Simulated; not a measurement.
The numbers below are computed, except where a source is named.
Species: Sm IV. Configuration: [Kr] 4d10 4f5 5s1.75 5p6 6p0.25 (fractional occupations, a model configuration). Level of theory: Dirac Kohn-Sham, PBEsol, spin-unpolarised, spherical densities, finite nucleus; open shells are shared between the two j in proportion to 2j + 1; Fermi nuclear charge, rms radius 5.0819 fm (a radial shooting solver on a logarithmic mesh with Libxc functionals).

X-ray form factor f0, the Fourier transform of the density (f0(0) = 59):

sin(theta)/lambda (1/angstrom),f0 (electrons)
0.05,58.294
0.1,56.366
0.15,53.621
0.2,50.451
0.25,47.168
0.3,43.994
0.4,38.419
0.5,33.917
0.6,30.198
0.8,24.342
1,20.253
1.25,17.006
1.5,14.782
2,11.068

Run time: the calculation behind this took 0.08 s on one thread (processor not recorded).
